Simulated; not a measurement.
Results of a calculation; reference values are marked as such.
Isoelectronic series with 71 electrons, all held in the configuration [Xe] 4f14 5d1 6s2, which need not be the ground one along the series. Code: a radial shooting solver on a logarithmic mesh with Libxc functionals. Model: Dirac Kohn-Sham, LDA (Slater exchange, Perdew-Wang correlation), spin-unpolarised, spherical densities, finite nucleus; open shells are shared between the two j in proportion to 2j + 1; Fermi nuclear charge, rms radius of each element as measured or else 0.836 A^(1/3) + 0.57 fm. Total energies (hartree) and orbital eigenvalues (eV):

ion    E (hartree)      5d5/2      5d3/2
Lu     -14570.3571    -1.7967    -2.1224
Hf+    -15086.3253   -10.7185   -11.2905
Ta2+   -15613.4323   -22.2976   -23.1208
W3+    -16151.7389   -35.8694   -36.9613
Re4+   -16701.3372   -51.1584   -52.5411
Os5+   -17262.2704   -68.0134   -69.7112
Ir6+   -17834.7214   -86.3383   -88.3775
Pt7+   -18418.7130  -106.0670  -108.4753
Au8+   -19014.4077  -127.1506  -129.9572
Hg9+   -19621.8871  -149.5520  -152.7874
Tl10+  -20241.3245  -173.2418  -176.9380
Pb11+  -20872.8089  -198.1963  -202.3866
Bi12+  -21516.5113  -224.3958  -229.1151
Po13+  -22172.5263  -251.8242  -257.1087
At14+  -22841.1939  -280.4672  -286.3548
Rn15+  -23522.1154  -310.3144  -316.8443
Fr16+  -24216.2278  -341.3538  -348.5670
Ra17+  -24923.3028  -373.5776  -381.5166
Ac18+  -25643.8419  -406.9773  -415.6862
Th19+  -26377.2203  -441.5480  -451.0728
Pa20+  -27124.9513  -477.2809  -487.6689
U21+   -27885.5080  -514.1746  -525.4753

Cost: 22 timed runs behind this took 0.22 to 0.27 s of wall time each (median 0.23 s), on one thread (processor not recorded).
